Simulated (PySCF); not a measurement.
Cartesian coordinates in Å; atom numbers follow the order of the lines, from 1:
```xyz
17

C     2.0932   -0.3945   -0.0126
C     0.7236   -0.0307    0.5335
C    -0.4224   -0.8872   -0.0375
C    -1.6598   -0.3464    0.6923
C    -1.4348    0.9209   -0.1087
C    -0.6371    0.1837   -1.1431
C     0.0671    1.1217   -0.2083
H     2.8233    0.3689    0.2491
H     2.4253   -1.3448    0.4008
H     2.0564   -0.4811   -1.0963
H     0.7613    0.0449    1.6248
H    -0.2875   -1.9512   -0.1985
H    -2.5777   -0.8537    0.4009
H    -1.6044   -0.2826    1.7800
H    -2.1325    1.7296   -0.2489
H    -0.7062    0.1327   -2.2123
H     0.5053    2.0817   -0.4250
```

- shielding tensors at PBE0/pcSseg-1 (GIAO)
- GFN2-xTB structure
- code: PySCF 2.14
- single conformer, non-relativistic, equivalent nuclei averaged, no solvent model

**Question.** List the cross peaks expected in HSQC, COSY and HMBC spectra.

**Answer.** 

HSQC (one-bond C–H):
```tsv
δH	δC
2.99 (H16)	34.4 (C6)
2.63 (H13)	38.0 (C4)
2.15 (H11)	46.6 (C2)
1.79 (H14)	38.0 (C4)
1.77 (H15)	21.2 (C5)
1.67 (H12)	45.1 (C3)
1.56 (H17)	26.9 (C7)
1.42 (H8/H9/H10)	20.1 (C1)
```

COSY cross peaks (H two or three bonds apart, from the bond graph; peaks can be absent where the dihedral angle is near 90°):
```tsv
δH	δH
2.99 (H16)	1.77 (H15)
2.99 (H16)	1.67 (H12)
2.99 (H16)	1.56 (H17)
2.63 (H13)	1.79 (H14)
2.63 (H13)	1.77 (H15)
2.63 (H13)	1.67 (H12)
2.15 (H11)	1.67 (H12)
2.15 (H11)	1.56 (H17)
2.15 (H11)	1.42 (H8/H9/H10)
1.79 (H14)	1.77 (H15)
1.79 (H14)	1.67 (H12)
1.77 (H15)	1.56 (H17)
```

HMBC (two and three bonds, from the bond graph):
```tsv
δH	δC
2.99 (H16)	46.6 (C2), 45.1 (C3), 38.0 (C4), 26.9 (C7), 21.2 (C5)
2.63 (H13)	46.6 (C2), 45.1 (C3), 34.4 (C6), 26.9 (C7), 21.2 (C5)
2.15 (H11)	45.1 (C3), 38.0 (C4), 34.4 (C6), 26.9 (C7), 21.2 (C5), 20.1 (C1)
1.79 (H14)	46.6 (C2), 45.1 (C3), 34.4 (C6), 26.9 (C7), 21.2 (C5)
1.77 (H15)	46.6 (C2), 45.1 (C3), 38.0 (C4), 34.4 (C6), 26.9 (C7)
1.67 (H12)	46.6 (C2), 38.0 (C4), 34.4 (C6), 26.9 (C7), 21.2 (C5), 20.1 (C1)
1.56 (H17)	46.6 (C2), 45.1 (C3), 38.0 (C4), 34.4 (C6), 21.2 (C5), 20.1 (C1)
1.42 (H8/H9/H10)	46.6 (C2), 45.1 (C3), 26.9 (C7)
```

Chemical shifts δ = σref − σ; TMS for 1H, 13C, all at this level.

Short H···H contacts in this conformer between protons four or more bonds apart (candidates for NOE cross peaks, intensity ∝ r⁻⁶): H11···H14 2.39 Å.

Shifts are as computed. Against solution values, carbons near 30 ppm lie about +3 ppm off and those near 130 ppm about +5 ppm. Of 1211 compounds with measured shifts, 218 miss one by over three times the rms of a fit or turn the order of signals round; such compounds aren't used in these exercises.

Time and hardware: the PBE0/pcSseg-1 NMR shielding run behind this (17 atoms in its input) took 19 s of wall time on one thread of Arm Neoverse V1, with a peak memory of 0.76 GiB. The host was shared with other jobs.
